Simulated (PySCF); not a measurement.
BMe2(OAc), C4H9BO2.
Z-matrix (Å and degrees, PBE0-D3(BJ)/def2-SVP geometry), rows numbered from 1:
```
B 
C   1  1.5817
H   2  1.1022  1  110.30
H   2  1.1019  1  110.43  3  -118.13
H   2  1.1014  1  113.19  3   120.90
C   1  1.5819  2  121.38  3    60.11
H   6  1.1014  1  113.14  2   178.91
H   6  1.1019  1  110.52  2    57.94
H   6  1.1021  1  110.33  2   -60.25
O   1  1.6112  2  111.96  3   -75.80
C  10  1.2682  1   84.79  2  -109.87
C  11  1.4808 10  124.89  1   178.57
O  11  1.2676 10  110.16  1    -0.08
H  12  1.0967 11  110.13 10    28.10
H  12  1.1011 11  108.66 10   -90.56
H  12  1.0971 11  110.11 10   150.95
```

Lines to be assigned: B 1s: 196.23 eV; C 1s: 289.65 (area 2), 292.01 (area 1), 294.97 (area 1) eV; O 1s: 538.96 eV.

Computed, not measured: delta-SCF UKS SCAN, pcX-2 on the ionised atom, pcseg-1 elsewhere, spin-free X2C in PySCF. One conformer (not necessarily the lowest) at the PBE0-D3(BJ)/def2-SVP geometry, without solvent, vibrations or thermal averaging.

(1) Which carbon gives which C 1s line?

## Answers

(1) 289.65 eV: C2/C6 (carbon bonded to B and 3 H); 292.01 eV: C12 (carbon bonded to C and 3 H); 294.97 eV: C11 (carbon bonded to C and 2 O). The listed C 1s values span 5.32 eV, from C2/C6 (bonded to 3 H and B) to C11 (bonded to 2 O and C).

Bonded neighbours of each site: B1: 2 O and 2 C; C2/C6: 3 H and B; O10/O13: C and B; C11: 2 O and C; C12: C and 3 H.

Task: Which photon energy gives electrons from O 1s of O10/O13 a kinetic energy of 100 eV, and what is their de Broglie wavelength?

Result: hν = 538.96 + 100 = 638.96 eV, recoil neglected; λ = 12.264 Å/√(E/eV) = 1.23 Å.

One atom of each set of topologically equivalent atoms was ionised and stands for the set; in this conformer not all members are related by symmetry, and their own values weren't computed.

The PySCF run behind this (16 atoms in its input) took 59 s (wall time) on one thread of Arm Neoverse V1, with a peak memory of 0.66 GiB. The host was shared, so the time is rough.
